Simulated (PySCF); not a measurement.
Compound: C₄H₉NO₂.
SMILES with atom numbers: `[CH3:1][CH2:2][CH2:3][CH2:4][N+:5](=[O:6])[O-:7]` (hydrogens: H8, H9, H10 on C1; H11, H12 on C2; H13, H14 on C3; H15, H16 on C4)

Structure optimised with GFN2-xTB, isolated species.

Task: List the bond lengths, angles and torsions at this level.

Result: 
| bond | length (Å) | order |
| --- | --- | --- |
| C1–C2 | 1.525 | single |
| C2–C3 | 1.530 | single |
| C3–C4 | 1.529 | single |
| C4–N5 | 1.474 | single |
| N5=O6, N5–O7 | 1.207 | double/single |
| C1–H8, C1–H9, C1–H10 | 1.087 | single |
| C2–H11, C2–H12 | 1.092 | single |
| C3–H13, C3–H14 | 1.092 | single |
| C4–H15, C4–H16 | 1.091 | single |

Bonds in one row agree within 0.01 Å and their mean is given. Orders are formal, as drawn. A selection of angles:
| angle | degrees |
| --- | --- |
| C2–C1–H8 | 110.7 |
| C2–C1–H10 | 109.9 |
| H8–C1–H9 | 108.9 |
| H8–C1–H10 | 108.3 |
| C1–C2–C3 | 113.4 |
| C1–C2–H11 | 109.4 |
| C3–C2–H11 | 109.7 |
| C3–C2–H12 | 107.8 |
| H11–C2–H12 | 107.3 |
| C2–C3–C4 | 113.3 |
| C2–C3–H13 | 109.1 |
| C4–C3–H13 | 108.4 |
| H13–C3–H14 | 108.2 |
| C3–C4–N5 | 109.8 |
| C3–C4–H15 | 111.9 |
| C3–C4–H16 | 109.5 |
| N5–C4–H15 | 107.8 |
| H15–C4–H16 | 110.1 |
| C4–N5–O6 | 117.4 |
| O6–N5–O7 | 125.4 |

Torsions: C1–C2–C3–C4 60° (synclinal); C2–C3–C4–N5 60° (synclinal); C3–C4–N5–O6 -119° (anticlinal). The mirror-image conformer, all signs reversed, is as good.

N5 (nitro nitrogen) is planar (angles 125.4°, 117.4° and 117.2°, sum 360.0°, 0.00 Å off the plane of its three neighbours). Of the pairs four or more bonds apart, C1···H15 is among the closest relative to their van der Waals radii: 2.76 Å, 95 % of the sum of Bondi's values.

Point group: C1 (no symmetry element, even within 0.4 Å). No GFN2-xTB frequencies stand behind this structure, so it isn't proved a minimum. One conformer, not necessarily the lowest.

These are computed values.

Cost: the B3LYP/pcJ-1 indirect spin-spin coupling run behind this (16 atoms in its input) took 43 s on one thread (processor not recorded).
